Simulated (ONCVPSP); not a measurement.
# LDA (Perdew-Wang 92) ONCV dataset for radon (Rn), scalar-relativistic all-electron reference.

```json
{
 "Element": "Rn",
 "Generator": "ONCVPSP 4.0.1",
 "Type": "optimised norm-conserving Vanderbilt (ONCV)",
 "Functional": "LDA (Perdew-Wang 92)",
 "Relativity": "scalar-relativistic",
 "Frozen core": "[Xe] 4f14",
 "Valence charge": "18",
 "Reference configuration": "5d10 6s2 6p6",
 "Partial waves": "6s: rc 1.40 bohr, ncon 3, nbas 6, qcut 4.7 1/bohr, 2 projectors, debl 1.3 Ha; 6p: rc 2.15 bohr, ncon 3, nbas 7, qcut 4.3 1/bohr, 1 projector; 5d: rc 1.35 bohr, ncon 4, nbas 8, qcut 12.9 1/bohr, 2 projectors, debl 1.5 Ha",
 "Local potential": "polynomial inside 1.15 bohr (lpopt 5, dvloc0 3 Ha)",
 "Core correction": "Teter function, fcfact 2.75, rcfact 1.2"
}
```

Task: Does the generator finish with these settings?

Result: No. ONCVPSP 4.0.1 stopped with "ERROR pspot: first pseudo wave function has node, program will stop": the optimised pseudo-wave of the first projector has a node, so the radial equation cannot be inverted for a potential. It happened in the s channel.

Timing: the ONCVPSP run behind this lasted 0.17 s of wall time on one thread (processor not recorded).
